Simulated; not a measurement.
Reactions of C2H4BI, SMILES `IC1BC1`.

Program: an electronic-structure code. Geometries: PBE0-D4/def2-TZVP. ΔE: electronic, gas phase. CCSD(T)/CBS is the MP2 limit (def2-TZVPP, def2-QZVPP) plus CCSD(T) − MP2 in def2-TZVPP, frozen cores. This one scheme is used for every species, atoms too. Functionals use def2-TZVPP. No spin–orbit coupling; open shells (•) take unrestricted orbitals. Spin–orbit coupling would lower the free atoms: a little for B, C; strongly for I. def2 core potentials past Kr. Bonds to I are less sure, by a few kJ/mol each and by 10 to 20 or more in all where they break to atoms, as the def2 sets lack core-valence functions. One conformer a species, not always the lowest.

```
                        reaction  CCSD/CBS(def2) (kcal/mol)  revPBE-D4 (kcal/mol)  r2SCAN-D4 (kcal/mol)  ωB97X-V (kcal/mol)
              `IC1BC1` → `C=CBI`                      -40.6                 -37.8                 -38.5               -37.4
  `IC1BC1` + H₂O → `OC1BC1` + HI                       15.8                  14.6                  13.8                11.6
`IC1BC1` → B• + 2 C• + 4 H• + I•                      671.5                 688.5                 691.7               685.5
 `IC1BC1` + HCl → `ClC1BC1` + HI                        7.6                   6.7                   6.4                 5.0
```

**Question.** Give the CCSD(T)/CBS values in the same order. (An estimate is asked.)

**Answer.** Computed: -40.5, 17.1, 683.4, 8.5 kcal/mol.

Largest T1 diagnostic: 0.014, for B•.

Wall times of runs on species here (2 to 9 atoms): revPBE-D4/def2-TZVPP single point (7 runs), 0.2 to 2.5 s each; PBE-D4/def2-TZVPP single point (7 runs), 0.25 to 3.2 s each; CCSD(T)/def2-TZVPP single point (7 runs), 0.25 s to 2 min each; PBE0-D4/def2-TZVP vibrational analysis (7 runs), 0.8 s to 2.1 min each. They ran on 2 threads of various Arm Neoverse and Intel Xeon processors (where recorded). Some hosts were shared, and the program was a development build.
